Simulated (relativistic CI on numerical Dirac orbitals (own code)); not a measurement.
**Level scheme of Bk⁴²⁺**

These numbers are calculated, not measured: Dirac-Coulomb-Breit CI, KLI orbitals optimised for each configuration, a model potential for QED, unscaled Slater integrals (own radial code, finite nucleus).

Configuration list (outside the closed core [Ar] 3d10): 4s2 4p6 4d10 4f9, 4s2 4p6 4d9 4f10, 4s2 4p6 4d10 4f7 5s2, 4s2 4p5 4d10 4f10, 4s 4p6 4d10 4f10, 4p6 4d10 4f11, 4p6 4d10 4f10 5s. Levels of other configurations are missing.

The lowest level is 4s2 4p6 4d10 4f9 4I°_15/2, with 38 % of that term; Hund's rules for 4s2 4p6 4d10 4f9 give 6H° with J = 15/2, of which the calculation keeps J, while another term leads.

| No. | Configuration | Term | J | E (eV) | % | Next component (%) | Landé g | jj configuration (%) |
| --- | --- | --- | --- | --- | --- | --- | --- | --- |
| 1 | 4s2 4p6 4d10 4f9 | 4I° | 15/2 | 0.0000 | 38 | 37 6H° | 1.204 | 4f7/2^3 (91) |
| 2 | 4s2 4p6 4d10 4f9 | 4F° | 9/2 | 4.1964 | 38 | 20 2G° | 1.213 | 4f7/2^3 (93) |
| 3 | 4s2 4p6 4d10 4f9 | 4G° | 11/2 | 5.5815 | 41 | 18 2H° | 1.221 | 4f7/2^3 (87) |
| 4 | 4s2 4p6 4d10 4f9 | 2P° | 3/2 | 7.8286 | 27 | 26 4D° | 1.179 | 4f7/2^3 (95) |
| 5 | 4s2 4p6 4d10 4f9 | 2D° | 5/2 | 12.6536 | 27 | 21 2F° | 1.112 | 4f7/2^3 (85) |
| 6 | 4s2 4p6 4d10 4f9 | 2F° | 7/2 | 14.1325 | 29 | 20 4D° | 1.176 | 4f7/2^3 (70) |
| 7 | 4s2 4p6 4d10 4f9 | 6H° | 13/2 | 14.4525 | 61 | 27 4I° | 1.202 | 4f5/2^5 4f7/2^4 (91) |
| 8 | 4s2 4p6 4d10 4f9 | 6H° | 15/2 | 16.2953 | 38 | 22 2L° | 1.111 | 4f5/2^5 4f7/2^4 (87) |
| 9 | 4s2 4p6 4d10 4f9 | 6F° | 11/2 | 17.3176 | 42 | 26 4G° | 1.298 | 4f5/2^5 4f7/2^4 (89) |
| 10 | 4s2 4p6 4d10 4f9 | 4F° | 7/2 | 18.1794 | 32 | 24 6F° | 1.126 | 4f5/2^5 4f7/2^4 (94) |
| 11 | 4s2 4p6 4d10 4f9 | 6F° | 9/2 | 18.4124 | 28 | 25 4G° | 1.164 | 4f5/2^5 4f7/2^4 (90) |
| 12 | 4s2 4p6 4d10 4f9 | 4K° | 17/2 | 19.8766 | 47 | 24 4L° | 1.102 | 4f5/2^5 4f7/2^4 (99) |
| 13 | 4s2 4p6 4d10 4f9 | 4M° | 21/2 | 20.4324 | 59 | 35 2N° | 1.091 | 4f5/2^5 4f7/2^4 (96) |
| 14 | 4s2 4p6 4d10 4f9 | 4D° | 1/2 | 20.5357 | 52 | 27 6F° | 0.166 | 4f5/2^5 4f7/2^4 (95) |
| 15 | 4s2 4p6 4d10 4f9 | 4L° | 19/2 | 20.7957 | 50 | 25 2M° | 1.095 | 4f5/2^5 4f7/2^4 (98) |
| 16 | 4s2 4p6 4d10 4f9 | 4D° | 5/2 | 21.0325 | 39 | 32 6F° | 1.286 | 4f5/2^5 4f7/2^4 (91) |
| 17 | 4s2 4p6 4d10 4f9 | 4H° | 13/2 | 23.2289 | 32 | 18 2I° | 1.082 | 4f5/2^5 4f7/2^4 (94) |
| 18 | 4s2 4p6 4d10 4f9 | 2I° | 11/2 | 23.8651 | 23 | 20 4G° | 1.068 | 4f5/2^5 4f7/2^4 (85) |
| 19 | 4s2 4p6 4d10 4f9 | 2H° | 9/2 | 24.1355 | 26 | 18 4F° | 1.053 | 4f5/2^5 4f7/2^4 (87) |
| 20 | 4s2 4p6 4d10 4f9 | 4G° | 5/2 | 24.1399 | 25 | 21 4P° | 1.055 | 4f5/2^5 4f7/2^4 (84) |
| 21 | 4s2 4p6 4d10 4f9 | 4P° | 3/2 | 25.2964 | 33 | 17 6P° | 1.405 | 4f5/2^5 4f7/2^4 (94) |
| 22 | 4s2 4p6 4d10 4f9 | 2K° | 15/2 | 25.5704 | 39 | 21 4I° | 1.055 | 4f5/2^5 4f7/2^4 (95) |
| 23 | 4s2 4p6 4d10 4f9 | 6P° | 7/2 | 26.2579 | 29 | 23 4D° | 1.321 | 4f5/2^5 4f7/2^4 (76) |
| 24 | 4s2 4p6 4d10 4f9 | 2H° | 9/2 | 26.4328 | 36 | 27 2G° | 0.978 | 4f5/2^5 4f7/2^4 (95) |
| 25 | 4s2 4p6 4d10 4f9 | 4F° | 3/2 | 27.3446 | 37 | 35 2D° | 0.792 | 4f5/2^5 4f7/2^4 (91) |
| 26 | 4s2 4p6 4d10 4f9 | 2F° | 5/2 | 27.5469 | 31 | 24 4F° | 0.933 | 4f5/2^5 4f7/2^4 (93) |
| 27 | 4s2 4p6 4d10 4f9 | 4G° | 7/2 | 27.6477 | 33 | 19 2F° | 1.030 | 4f5/2^5 4f7/2^4 (88) |
| 28 | 4s2 4p6 4d10 4f9 | 2H° | 11/2 | 27.9908 | 24 | 22 4I° | 1.087 | 4f5/2^5 4f7/2^4 (75) |
| 29 | 4s2 4p6 4d10 4f9 | 2I° | 13/2 | 29.3296 | 42 | 21 2K° | 1.043 | 4f5/2^5 4f7/2^4 (93) |
| 30 | 4s2 4p6 4d10 4f9 | 2L° | 17/2 | 31.5302 | 42 | 19 4L° | 1.054 | 4f5/2^5 4f7/2^4 (77) |
| 31 | 4s2 4p6 4d10 4f9 | 6H° | 11/2 | 31.6826 | 37 | 24 4G° | 1.165 | 4f5/2^4 4f7/2^5 (72) |
| 32 | 4s2 4p6 4d10 4f9 | 6F° | 9/2 | 33.0226 | 36 | 27 6H° | 1.249 | 4f5/2^4 4f7/2^5 (90) |
| 33 | 4s2 4p6 4d10 4f9 | 4I° | 13/2 | 33.4220 | 35 | 22 2K° | 1.049 | 4f5/2^5 4f7/2^4 (74) |
| 34 | 4s2 4p6 4d10 4f9 | 2G° | 7/2 | 33.7202 | 34 | 19 4H° | 1.003 | 4f5/2^5 4f7/2^4 (61) |
| 35 | 4s2 4p6 4d10 4f9 | 4H° | 11/2 | 33.8779 | 26 | 20 2H° | 1.082 | 4f5/2^5 4f7/2^4 (68) |
| 36 | 4s2 4p6 4d10 4f9 | 4M° | 15/2 | 34.0811 | 25 | 22 4I° | 1.049 | 4f5/2^4 4f7/2^5 (84) |
| 37 | 4s2 4p6 4d10 4f9 | 4G° | 9/2 | 34.1618 | 35 | 18 2H° | 1.088 | 4f5/2^5 4f7/2^4 (79) |
| 38 | 4s2 4p6 4d10 4f9 | 4F° | 5/2 | 34.5167 | 26 | 25 6F° | 1.194 | 4f5/2^4 4f7/2^5 (68) |
| 39 | 4s2 4p6 4d10 4f9 | 2F° | 7/2 | 35.1456 | 41 | 24 6F° | 1.109 | 4f5/2^4 4f7/2^5 (81) |
| 40 | 4s2 4p6 4d10 4f9 | 6F° | 3/2 | 35.4442 | 53 | 19 2P° | 1.095 | 4f5/2^4 4f7/2^5 (82) |
| 41 | 4s2 4p6 4d10 4f9 | 2I° | 13/2 | 35.7355 | 26 | 22 6H° | 1.108 | 4f5/2^4 4f7/2^5 (73) |
| 42 | 4s2 4p6 4d10 4f9 | 2H° | 9/2 | 35.7446 | 38 | 15 2G° | 0.985 | 4f5/2^5 4f7/2^4 (80) |
| 43 | 4s2 4p6 4d10 4f9 | 2K° | 15/2 | 35.7687 | 36 | 35 4K° | 1.075 | 4f5/2^5 4f7/2^4 (66) |
| 44 | 4s2 4p6 4d10 4f9 | 4F° | 7/2 | 36.2963 | 28 | 28 4D° | 1.179 | 4f5/2^5 4f7/2^4 (71) |
| 45 | 4s2 4p6 4d10 4f9 | 4K° | 17/2 | 36.3086 | 42 | 40 4M° | 1.066 | 4f5/2^4 4f7/2^5 (99) |
| 46 | 4s2 4p6 4d10 4f9 | 4M° | 19/2 | 36.5564 | 70 | 12 2M° | 1.064 | 4f5/2^4 4f7/2^5 (98) |
| 47 | 4s2 4p6 4d10 4f9 | 2F° | 5/2 | 36.9167 | 30 | 19 6H° | 0.951 | 4f5/2^5 4f7/2^4 (45) |
| 48 | 4s2 4p6 4d10 4f9 | 4P° | 3/2 | 37.7091 | 37 | 18 4D° | 1.460 | 4f5/2^5 4f7/2^4 (88) |
| 49 | 4s2 4p6 4d10 4f9 | 4P° | 5/2 | 37.8552 | 23 | 21 2D° | 1.182 | 4f5/2^5 4f7/2^4 (56) |
| 50 | 4s2 4p6 4d10 4f9 | 4P° | 1/2 | 38.1605 | 68 | 25 6F° | 1.667 | 4f5/2^4 4f7/2^5 (91) |
| 51 | 4s2 4p6 4d10 4f9 | 2I° | 11/2 | 38.6597 | 32 | 19 2H° | 1.073 | 4f5/2^5 4f7/2^4 (57) |
| 52 | 4s2 4p6 4d10 4f9 | 6P° | 7/2 | 39.0024 | 35 | 22 4F° | 1.367 | 4f5/2^4 4f7/2^5 (77) |
| 53 | 4s2 4p6 4d10 4f9 | 2O° | 21/2 | 39.2601 | 41 | 35 4M° | 1.037 | 4f5/2^4 4f7/2^5 (95) |
| 54 | 4s2 4p6 4d10 4f9 | 4I° | 13/2 | 39.6354 | 30 | 22 4L° | 1.021 | 4f5/2^4 4f7/2^5 (88) |
| 55 | 4s2 4p6 4d10 4f9 | 2M° | 19/2 | 39.6613 | 38 | 30 2N° | 1.048 | 4f5/2^4 4f7/2^5 (98) |
| 56 | 4s2 4p6 4d10 4f9 | 4K° | 15/2 | 39.6847 | 30 | 29 4I° | 1.079 | 4f5/2^4 4f7/2^5 (85) |
| 57 | 4s2 4p6 4d10 4f9 | 4G° | 11/2 | 39.8156 | 24 | 23 2H° | 1.096 | 4f5/2^4 4f7/2^5 (63) |
| 58 | 4s2 4p6 4d10 4f9 | 4F° | 5/2 | 40.2322 | 28 | 24 4D° | 1.167 | 4f5/2^4 4f7/2^5 (56) |
| 59 | 4s2 4p6 4d10 4f9 | 4I° | 9/2 | 40.5287 | 27 | 23 2G° | 1.044 | 4f5/2^4 4f7/2^5 (85) |
| 60 | 4s2 4p6 4d10 4f9 | 2D° | 3/2 | 40.9052 | 32 | 22 4F° | 1.068 | 4f5/2^5 4f7/2^4 (54) |
| 61 | 4s2 4p6 4d10 4f9 | 4I° | 13/2 | 41.1463 | 32 | 31 2I° | 1.083 | 4f5/2^5 4f7/2^4 (79) |
| 62 | 4s2 4p6 4d10 4f9 | 4F° | 7/2 | 41.1947 | 41 | 24 4H° | 1.006 | 4f5/2^4 4f7/2^5 (79) |
| 63 | 4s2 4p6 4d10 4f9 | 6P° | 3/2 | 41.5986 | 28 | 23 2P° | 1.479 | 4f5/2^4 4f7/2^5 (72) |
| 64 | 4s2 4p6 4d10 4f9 | 4G° | 5/2 | 41.9377 | 44 | 29 4F° | 0.850 | 4f5/2^4 4f7/2^5 (91) |
| 65 | 4s2 4p6 4d10 4f9 | 4K° | 11/2 | 41.9910 | 29 | 24 2H° | 0.971 | 4f5/2^4 4f7/2^5 (90) |
| 66 | 4s2 4p6 4d10 4f9 | 4G° | 9/2 | 42.0042 | 28 | 26 4F° | 1.068 | 4f5/2^4 4f7/2^5 (88) |
| 67 | 4s2 4p6 4d10 4f9 | 2L° | 17/2 | 42.1294 | 50 | 33 2M° | 1.031 | 4f5/2^4 4f7/2^5 (90) |
| 68 | 4s2 4p6 4d10 4f9 | 4K° | 15/2 | 42.6884 | 26 | 23 2L° | 1.018 | 4f5/2^4 4f7/2^5 (90) |
| 69 | 4s2 4p6 4d10 4f9 | 2H° | 11/2 | 42.7407 | 24 | 20 4I° | 1.086 | 4f5/2^4 4f7/2^5 (83) |
| 70 | 4s2 4p6 4d10 4f9 | 2P° | 1/2 | 42.7658 | 54 | 41 4D° | 0.478 | 4f5/2^5 4f7/2^4 (80) |

Energies count from the lowest computed level; ° marks odd parity. Filled j subshells are mostly left out of the jj labels.

The mean weight of the leading LS term, summed over parents, in these 70 levels is 36 %, and that of the leading jj configuration (from the same eigenvectors) 83 %, so jj coupling describes them better and the LS labels are nominal.

At this charge energies of transitions that change n are usually good to better than 1 %, and those within a shell (Δn = 0) to a few per cent.

LS names give the leading component of a level, which can be under half, so a name can repeat, a term be missing and a line seem to break the LS rules.

The run behind this took 2 s on one thread (processor not recorded).
